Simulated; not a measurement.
All-electron atom: neutral lanthanum in [Xe] 5d1 6s2. Method: scalar-relativistic Kohn-Sham, PBE, spin-unpolarised, spherical densities, point nucleus; computed with a radial shooting solver on a logarithmic mesh with Libxc functionals.

Unscreened Slater integrals over Kohn-Sham orbitals (cm^-1). Empty in this configuration: 6p.

\begin{tabular}{lr}
integral & value \\ \hline
F0(5d,5d) & 66738 \\
F2(5d,5d) & 33394 \\
F4(5d,5d) & 21643 \\
F0(5d,6s) & 51304 \\
G2(5d,6s) & 16075 \\
F0(5d,5p) & 80698 \\
F2(5d,5p) & 36446 \\
G1(5d,5p) & 40901 \\
G3(5d,5p) & 25107 \\
F0(5d,5s) & 83337 \\
G2(5d,5s) & 24878 \\
F0(5d,6p) & 40492 \\
F2(5d,6p) & 14027 \\
G1(5d,6p) & 9297.1 \\
G3(5d,6p) & 6627.7 \\
F0(6s,6s) & 44765 \\
F0(6s,5p) & 55901 \\
G1(6s,5p) & 3935.0 \\
F0(6s,5s) & 56675 \\
G0(6s,5s) & 2158.4 \\
F0(6s,6p) & 37470 \\
G1(6s,6p) & 22390 \\
F0(5p,5p) & 109580 \\
F2(5p,5p) & 59078 \\
F0(5p,5s) & 117050 \\
G1(5p,5s) & 78344 \\
F0(5p,6p) & 42604 \\
F2(5p,6p) & 8267.8 \\
G0(5p,6p) & 1407.5 \\
G2(5p,6p) & 1866.7 \\
F0(5s,5s) & 126750 \\
F0(5s,6p) & 43000 \\
G1(5s,6p) & 2241.7 \\
F0(6p,6p) & 33165 \\
F2(6p,6p) & 17771 \\
\end{tabular}

Derived for the open shells (J is the average intra-shell exchange parameter used in DFT+U). 5d: Racah B = F2/49 - 5 F4/441 = 436.1 cm^-1, C = 35 F4/441 = 1718 cm^-1, C/B = 3.94, F4/F2 = 0.648, J = (F2 + F4)/14 = 3931 cm^-1.

Time and hardware: the run behind this needed 0.14 s on one thread (processor not recorded).
